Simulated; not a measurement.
## A rate constant, worked out

An elementary step of C₂H₄BrCl, singlet (C₂H₄BrCl (CC(Cl)Br) → C₂H₃Cl (C=CCl) + HBr; Br–C, C–H broken or loosened, Br–H formed or tightened). The start structure is the reactant molecule, and the electronic barrier above it is 2.486 eV by CCSD(T) at an estimated basis limit (MP2 extrapolated from triple and quadruple zeta, plus CCSD(T) − MP2 in triple zeta). Computed with an electronic-structure code (basis: def2-TZVPP and def2-QZVPP); correlated methods freeze the cores. Filled d shells of the heavier atoms are correlated. The def2 sets are not built for correlating such inner shells, so the correlated values are less sure here. Extrapolation: Hartree–Fock as exp(−7.88 √X), correlation as X^−2.97. Harmonic wavenumbers at PBE0-D4/def2-TZVP, in cm⁻¹:

Start: 223, 265, 291, 381, 586, 700, 988, 1067, 1107, 1222, 1299, 1406, 1471, 1476, 3061, 3141, 3149, 3168.

Saddle: 1142i, 90, 246, 367, 392, 451, 797, 864, 1066, 1099, 1254, 1276, 1374, 1477, 1734, 3123, 3223, 3241.

(1) Work out the transition-state-theory rate constant at 400 K from these numbers alone (harmonic vibrations; rotation, path degeneracy and anharmonicity left out), and the Wigner tunnelling factor. Use 1 cm⁻¹ = 1.2398 × 10⁻⁴ eV and k_B = 8.617 × 10⁻⁵ eV/K.

The T1 diagnostic stays at or below 0.028. The T1 diagnostic is large here, which may signal multireference character or strong orbital relaxation, so CCSD(T) is less sure.

## Answers

(1) Zero-point energies, half the sums: start 25001/2 cm⁻¹ = 1.5499 eV; saddle, real modes only, 22074/2 cm⁻¹ = 1.3684 eV.
Barrier with zero-point energy: 2.486 + 1.3684 − 1.5499 = 2.3045 eV.
k_BT = 0.03447 eV, so the barrier is 66.86 k_BT.
Vibrational partition functions from the zero-point level, ln q = −Σ ln(1 − exp(−hν/k_BT)): start 2.129, saddle 2.809.
k = (k_BT/h) exp(ln q‡ − ln q) exp(−E0/k_BT), with log₁₀(k_BT/h in s⁻¹) = 12.92: log₁₀ k = 12.92 + (0.680 − 66.86)/2.3026 = -15.82, so k ≈ 2 × 10^(-16) s⁻¹.
Wigner factor: 1 + (hν‡/k_BT)²/24 = 1 + (4.11)²/24 = 1.70, too large for this simple formula to be trusted. A change of 1 kcal/mol (0.043 eV) in the barrier would change k by a factor of 3.5 at this temperature.

For scale, one of the runs: CCSD(T)/def2-TZVPP, 208 basis functions, launched by `dft run in.yaml --threads 4 --pin off --events-out ev --progress --plain --max-ram 9574MiB`. Time: 75 s of wall clock on 4 CPU threads of a Oxide Virtual Turin-like; the host was shared. Peak host memory: 2.8 GiB.
